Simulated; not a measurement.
Total energies of cis-MoO2(S2COMe)2 (C₄H₆MoO₄S₄) from the program at PBE-D4/def2-TZVP, gas phase (1 Eh = 27.2114 eV = 2625.5 kJ/mol). The reference geometry is relaxed at PBE-D4/def2-SVP.

```csv
state,geometry,energy (Eh)
charge 0 singlet,reference,-2117.23578
charge 1 doublet,reference,-2116.92696
charge 1 doublet,relaxed at PBE-D4/def2-SVP,-2116.94175
charge -1 doublet,reference,-2117.28260
free Mo atom (septet),–,-68.12409
free O atom (triplet),–,-75.00967
free S atom (triplet),–,-397.93833
free C atom (triplet),–,-37.79597
free H atom (doublet),–,-0.49962
```

In the def2 sets Mo takes a core potential; there is no spin–orbit coupling. Single mean-field runs in def2-TZVP are fitted with def2-universal-jkfit.

**Question.** Work out the vertical ionisation energy to the doublet.

**Answer.** E(charge 1 doublet) − E(charge 0 singlet) = -2116.92696 − (-2117.23578) = 0.30882 Eh = 8.40 eV. For comparison, −ε of the highest occupied level is 6.17 eV at this level, 2.23 eV less.

**Question.** Work out the vertical electron affinity, to the doublet.

**Answer.** E(charge 0 singlet) − E(charge -1 doublet) = -2117.23578 − (-2117.28260) = 0.04682 Eh = 1.27 eV. The basis lacks diffuse functions, which makes affinities too small.

**Question.** Give the fundamental gap IE − EA, the Mulliken electronegativity (IE + EA)/2 and the hardness (IE − EA)/2.

**Answer.** From the values in Eh: IE − EA = 0.30882 − 0.04682 = 0.26200 Eh = 7.13 eV; (IE + EA)/2 = 4.84 eV; (IE − EA)/2 = 3.56 eV. The HOMO–LUMO gap of the same run is 2.61 eV, 4.52 eV smaller than the fundamental gap.

**Question.** How much does the charge 1 doublet relax, and what is the adiabatic ionisation energy?

**Answer.** Relaxation: -2116.92696 − (-2116.94175) = 0.01479 Eh = 0.40 eV. Adiabatic ionisation energy: 0.29403 Eh = 8.00 eV, without zero-point energy. 

**Question.** What is the binding energy per atom against free atoms?

**Answer.** Atoms: 1 × (-68.12409) + 4 × (-75.00967) + 4 × (-397.93833) + 4 × (-37.79597) + 6 × (-0.49962) = -2114.09769 Eh. Binding: -2114.09769 − (-2117.23578) = 3.13809 Eh = 85.39 eV, or 4.49 eV for each of 19 atoms (no zero-point energy, no counterpoise term).

At PBE-D4/def2-TZVP the gap within one spin of the charge 1 doublet nearly closes, so an electron or hole may be smeared out by delocalisation error. At PBE-D4/def2-TZVP the gap within one spin of the charge -1 doublet nearly closes, so an electron or hole may be smeared out by delocalisation error. At PBE-D4/def2-TZVP the highest occupied level of the charge -1 doublet lies above zero (up to 1.01 eV). By energy differences its removal costs 1.27 eV (vertical, to the charge 0 singlet, at PBE-D4/def2-TZVP); self-interaction error and the lack of diffuse functions both raise the level.

Cost: 4 timed runs behind this (PBE-D4/def2-TZVP single point; inputs of 19 atoms) took 4.9 to 9.5 s of wall time each, on one NVIDIA H100 GPU, with 2 threads of AMD EPYC 7R13. Launch command: `dft run in.yaml --threads 2 --pin off --events-out ev --progress --plain --max-ram 32768MiB --backend cuda --devices 0, --max-vram 18GiB`. The hosts and some GPUs were shared with other jobs. The program was a development build.
